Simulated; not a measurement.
# Telling isomers of CH4Ge apart by their spectra

These gas-phase data were calculated for one isomer of CH4Ge at B3LYP-D4/def2-TZVP (harmonic, unscaled wavenumbers; equilibrium rotational constants with average atomic masses):

| Item | Value |
| --- | --- |
| rotational constants | 88.38, 8.987, 8.587 GHz |
| all wavenumbers above 1500 cm⁻¹ | 3118, 3069, 3009, 1861 |
| dipole moment | 0.74 D (PBE0/def2-TZVPD) |

Candidates:

(1) `[CH3][GeH]`, a singlet
(2) `[CH2]=[GeH2]`, a singlet

Problem. Which structure fits?

Solution. Candidate (1). 3 modes lie between 2750 and 3290 cm⁻¹, one for each C–H bond, while (2) has 2.

The same quantities for all candidates:

```
     rotational constants (GHz)  wavenumbers above 1500 cm⁻¹  dipole (D)  E above the lowest, B3LYP-D4/def2-TZVP (kcal/mol)
(1)         88.38, 8.987, 8.587       3118, 3069, 3009, 1861        0.74                                                0.0
(2)           100, 11.59, 10.39       3259, 3158, 2190, 2176        0.81                                               15.1
```

Harmonic stretches to hydrogen usually lie a few per cent above observed fundamentals. Each candidate is one conformer. Programs: an electronic-structure code.

Cost: 6 timed runs behind this (inputs of 6 atoms) needed 1.7 to 33 s of wall time each (median 6.2 s), on 2 threads of Arm Neoverse V1. Launch command: `dft run input.yaml --threads 2 --pin off --max-ram 4350MiB --events-out events.jsonl --progress --plain --runs-dir runs`. The hosts were shared, and the program was a development build.
